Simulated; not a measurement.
Reactions of C2H7ClGe (`[CH3][GeH2][CH2]Cl`).

Program: an electronic-structure code. Geometries: PBE0-D4/def2-TZVP. ΔE: electronic, gas phase. CBS: MP2 limit from def2 TZ/QZ plus the TZ coupled-cluster correction, frozen cores. This one scheme is used for every species. Triplets are unrestricted, without spin–orbit coupling. For Ge outer-core shells are correlated without core-valence functions, which leaves a few kJ/mol of doubt a bond. Scalar relativity is left out up to krypton. Each species was taken in one conformer, which may not be the lowest.

(1) Order these by ΔE at CCSD(T)/CBS, lowest first. (Best estimate.)
A. `[CH3][GeH2][CH2]Cl` + `C=C(F)CCl` → `C=[C](F)[GeH2][CH3]` + `ClCCCl`
B. `[CH3][GeH2][CH2]Cl` → `[CH3][GeH2][Cl]` + `[CH2]` (triplet)
C. `[CH3][GeH2][CH2]Cl` + `FC(F)F` → `[CH3][GeH2][CH](F)F` + `FCCl`
D. `[CH3][GeH2][CH2]Cl` → `CCl` + `[CH3][GeH]`
E. `[CH3][GeH2][CH2]Cl` + H–F → `[CH3][GeH2][F]` + `CCl`
F. `[CH3][GeH2][CH2]Cl` → `C[CH2][GeH2][Cl]`
G. `[CH3][GeH2][CH2]Cl` + `N=CO` → `[CH3][GeH2]/[N]=C\O` + `CCl`
H. `[CH3][GeH2][CH2]Cl` + `C#C` → `C#[C][GeH2][CH2]Cl` + CH₄

Largest T1 diagnostic: 0.014, for `N=CO`.

## Answers

(1) F (-27.1 kcal/mol), E (-17.9 kcal/mol), H (-7.7 kcal/mol), G (-3.6 kcal/mol), A (+0.2 kcal/mol), C (+19.7 kcal/mol), D (+35.6 kcal/mol), B (+75.4 kcal/mol).

Wall times of runs on species here (2 to 12 atoms): PBE0-D4/def2-TZVP relaxation (18 runs), 0.76 s to 2.5 min each; PBE0-D4/def2-TZVP vibrational analysis (13 runs), 1.2 s to 6.2 min each. They ran on 2 to 4 threads of various AMD EPYC, Arm Neoverse and Intel Xeon processors (where recorded). Some hosts were shared, and the program was a development build.
